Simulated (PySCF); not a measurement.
The scaffold formyl-X carries different groups X. All species are isolated molecules in the gas phase. One relaxed conformer stands for each flexible species; it need not be the lowest. Strings in code marks are SMILES.

Calculation: M06-2X/def2-TZVP // B3LYP-D3(BJ)/def2-TZVP (PySCF 2.14.0). All candidates: neutral, multiplicity 1. Delta-SCF ions had no search for a lower state. Excitations are Tamm–Dancoff values on a coarser integration grid. The basis has no diffuse functions, so Rydberg states are missing or too high.

```json
{
  "vertical ionisation energy (Delta-SCF)": "10.74 eV",
  "brightest of the four lowest singlets (TDA)": "7.43 eV",
  "T1 excitation (TDA)": "3.99 eV"
}
```

### Question
Say which member has these values.
(A) `CNC=O` (C–N–C–O torsion 0°)
(B) `O=CC(F)F` (O–C–C–F torsion 122°)
(C) `O=CS` (O–C–S–H torsion 0°)
(D) `CC(C)C=O` (C–C–C–O torsion 119°)

### Answer
C, `O=CS` (O–C–S–H torsion 0°). The others give `CNC=O` (C–N–C–O torsion 0°): 10.08 eV, 8.53 eV, 5.27 eV; `CC(C)C=O` (C–C–C–O torsion 119°): 9.87 eV, 8.67 eV, 3.60 eV; `O=CC(F)F` (O–C–C–F torsion 122°): 11.31 eV, 9.31 eV, 3.37 eV
